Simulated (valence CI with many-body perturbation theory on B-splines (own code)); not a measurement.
**E1 line list for Fr⁸²⁺**

Level of theory: relativistic CI+MBPT: three valence electrons over a frozen Dirac-Fock core [He], a basis of 11 s, 11 p, 9 d, 7 f, 5 g, 2 h, 1 i functions for each j, with the one-electron correlation potential Σ1 (screened to all orders), the two-electron term Σ2, the three-electron term Σ3, Breit, model QED; selected single and double excitations, second order for the rest (own B-spline code, finite nucleus).

The last digits are not significant, and no measured levels were compared; by estimate large intervals hold to a few tenths of a per cent, small ones and those within an open d or f shell to about a per cent.

Lines 101 to 150 of 295 in falling wavelength, among levels below 168520 × 10³ cm⁻¹, chosen from the strongest by gf and those to the six lowest levels. Wavelengths and rates use the calculated energies. Electric multipoles are in the length gauge, E1 and E2 with the static RPA response of the core. Weak lines are less certain than strong ones. Lines between different terms over intervals too small for the method are left out, as are lines whose strength nearly cancels. The highest levels of a list are the least certain.

Levels are named by their leading jj configuration (3d3/2^4 stands for four electrons in 3d with j = 3/2), which in mixed levels can hold well under half, so a name can repeat and another be missing. Letters in brackets count levels of one name in rising energy.

```csv
λ vac (Å),Upper,Lower,A (s⁻¹),S (a.u.) with core polarisation,S without
3.548,(2s 2p3/2 3p1/2) J=3/2 [b],(2s^2 3p1/2) J=1/2,6.23e+13,5.49e-03,5.50e-03
3.546,(2p1/2 2p3/2 3d5/2) J=3/2 [b],(2s 2p1/2 3d5/2) J=5/2 [b],3.33e+13,2.93e-03,2.93e-03
3.545,(2p1/2 2p3/2 3d5/2) J=7/2 [b],(2s 2p1/2 3d5/2) J=7/2,2.35e+13,4.13e-03,4.14e-03
3.545,(2s 2p3/2 3d5/2) J=3/2 [b],(2s^2 3d5/2) J=5/2,5.63e+13,4.96e-03,4.96e-03
3.545,(2s 2p3/2 3d5/2) J=5/2 [b],(2s^2 3d5/2) J=5/2,5.44e+13,7.18e-03,7.19e-03
3.543,(2p1/2 2p3/2 3d3/2) J=5/2 [a],(2s 2p1/2 3d3/2) J=3/2 [a],2.03e+13,2.68e-03,2.68e-03
3.543,(2p1/2 2p3/2 3d3/2) J=3/2 [a],(2s 2p1/2 3d3/2) J=3/2 [a],3.63e+13,3.19e-03,3.19e-03
3.541,(2p1/2 2p3/2 3p1/2) J=3/2 [a],(2s 2p1/2 3p1/2) J=1/2 [a],2.67e+13,2.34e-03,2.35e-03
3.540,(2p1/2 2p3/2 3p3/2) J=5/2 [b],(2s 2p1/2 3p3/2) J=5/2,2.34e+13,3.08e-03,3.08e-03
3.540,(2p1/2 2p3/2 3d5/2) J=1/2,(2s 2p1/2 3d5/2) J=3/2,4.47e+13,1.96e-03,1.96e-03
3.539,(2s 2p3/2 3p3/2) J=3/2 [b],(2s^2 3p3/2) J=3/2,6.13e+13,5.37e-03,5.37e-03
3.537,(2s 2p3/2 3d3/2) J=1/2 [b],(2s^2 3d3/2) J=3/2,6.55e+13,2.86e-03,2.87e-03
3.537,(2s 2p3/2 3s) J=3/2 [b],(2s^2 3s) J=1/2,6.04e+13,5.28e-03,5.28e-03
3.537,(2p1/2 2p3/2 3d5/2) J=5/2 [a],(2s 2p1/2 3d5/2) J=5/2 [a],1.57e+13,2.06e-03,2.06e-03
3.534,(2s 2p3/2 3p3/2) J=1/2 [b],(2s^2 3p3/2) J=3/2,6.07e+13,2.65e-03,2.65e-03
3.533,(2p1/2 2p3/2 3d3/2) J=1/2 [a],(2s 2p1/2 3d3/2) J=3/2 [a],4.53e+13,1.97e-03,1.97e-03
3.533,(2p1/2 2p3/2 3s) J=3/2 [a],(2s 2p1/2 3s) J=1/2 [a],3.75e+13,3.27e-03,3.27e-03
3.529,(2s 2p1/2 2p3/2) J=1/2,(2s^2 2p1/2) J=1/2,6.66e+13,2.89e-03,2.89e-03
3.528,(2s 2p1/2 2p3/2) J=3/2 [b],(2s^2 2p1/2) J=1/2,6.27e+13,5.44e-03,5.44e-03
3.521,(2p1/2 2p3/2^2) J=3/2,(2s 2p1/2 2p3/2) J=5/2,5.16e+12,4.45e-04,4.45e-04
3.520,(2p1/2 2p3/2^2) J=1/2,(2s 2p1/2 2p3/2) J=3/2 [b],6.73e+13,2.90e-03,2.90e-03
3.519,(2p1/2 2p3/2^2) J=1/2,(2s 2p1/2 2p3/2) J=1/2,3.25e+13,1.40e-03,1.40e-03
3.519,(2p1/2^2 2p3/2) J=3/2,(2s 2p1/2^2) J=1/2,4.70e+13,4.05e-03,4.05e-03
3.512,(2s 2p3/2^2) J=1/2,(2s^2 2p3/2) J=3/2,5.12e+13,2.19e-03,2.19e-03
3.511,(2s 2p3/2^2) J=3/2,(2s^2 2p3/2) J=3/2,9.77e+13,8.35e-03,8.36e-03
3.499,(2p1/2 2p3/2^2) J=5/2,(2s 2p1/2 2p3/2) J=5/2,4.53e+13,5.75e-03,5.76e-03
3.478,(2p1/2 2p3/2^2) J=3/2,(2s 2p1/2 2p3/2) J=3/2 [a],4.84e+13,4.02e-03,4.02e-03
3.457,(2p1/2 2p3/2^2) J=5/2,(2s 2p1/2 2p3/2) J=3/2 [a],1.01e+12,1.24e-04,1.24e-04
3.443,(2p3/2^3) J=3/2,(2s 2p3/2^2) J=5/2,2.62e+13,2.11e-03,2.12e-03
3.387,(2p1/2 2p3/2^2) J=1/2,(2s 2p1/2 2p3/2) J=3/2 [a],8.48e+11,3.25e-05,3.25e-05
0.9987,(2s 2p1/2 3s) J=1/2 [a],(2s 2p1/2 2p3/2) J=1/2,2.56e+13,2.52e-05,2.51e-05
0.9978,(2s^2 3p1/2) J=1/2,(2s 2p1/2 2p3/2) J=3/2 [a],3.79e+12,3.72e-06,3.72e-06
0.9961,(2s 2p1/2 3s) J=3/2,(2s 2p1/2 2p3/2) J=1/2,1.44e+13,2.81e-05,2.81e-05
0.9928,(2s 2p1/2 3s) J=1/2 [b],(2s 2p1/2 2p3/2) J=1/2,2.08e+14,2.01e-04,2.00e-04
0.9924,(2p1/2 2p3/2 3s) J=5/2,(2p1/2 2p3/2^2) J=5/2,2.58e+14,7.47e-04,7.46e-04
0.9916,(2p1/2 2p3/2 3s) J=3/2 [b],(2p1/2 2p3/2^2) J=5/2,3.88e+14,7.47e-04,7.46e-04
0.9886,(2s 2p1/2 3s) J=3/2,(2s 2p1/2 2p3/2) J=5/2,4.19e+14,7.98e-04,7.98e-04
0.9883,(2s 2p3/2 3s) J=5/2,(2s 2p3/2^2) J=5/2,2.64e+14,7.53e-04,7.53e-04
0.9877,(2s 2p1/2 3s) J=1/2 [a],(2s 2p1/2 2p3/2) J=3/2 [a],4.83e+14,4.59e-04,4.58e-04
0.9866,(2s^2 3s) J=1/2,(2s^2 2p3/2) J=3/2,5.47e+14,5.18e-04,5.18e-04
0.9855,(2s 2p3/2 3s) J=3/2 [a],(2s 2p3/2^2) J=5/2,4.10e+14,7.75e-04,7.74e-04
0.9852,(2s 2p1/2 3s) J=3/2,(2s 2p1/2 2p3/2) J=3/2 [a],3.40e+13,6.42e-05,6.42e-05
0.9819,(2s 2p1/2 3s) J=1/2 [b],(2s 2p1/2 2p3/2) J=3/2 [a],5.90e+12,5.51e-06,5.51e-06
0.9534,(2s 2p1/2 3p1/2) J=1/2 [b],(2s^2 2p3/2) J=3/2,2.89e+12,2.47e-06,2.47e-06
0.9180,(2s 2p1/2 3d3/2) J=3/2 [a],(2s 2p1/2 2p3/2) J=1/2,1.63e+13,2.48e-05,2.48e-05
0.9150,(2p1/2^2 3d3/2) J=3/2,(2p1/2^2 2p3/2) J=3/2,5.19e+14,7.85e-04,7.85e-04
0.9145,(2p1/2 2p3/2 3d3/2) J=5/2 [a],(2p1/2 2p3/2^2) J=5/2,2.78e+14,6.29e-04,6.29e-04
0.9142,(2s 2p1/2 3d3/2) J=3/2 [b],(2s 2p1/2 2p3/2) J=1/2,7.04e+13,1.06e-04,1.06e-04
0.9139,(2s 2p1/2 3d3/2) J=1/2,(2s 2p1/2 2p3/2) J=1/2,2.75e+14,2.07e-04,2.07e-04
0.9117,(2p1/2 2p3/2 3d3/2) J=3/2 [b],(2p1/2 2p3/2^2) J=5/2,4.38e+14,6.55e-04,6.56e-04
```

Cost: the calculation behind this needed 78 s on one thread of Intel Xeon 6975P-C (Granite Rapids). The host was shared with other jobs.
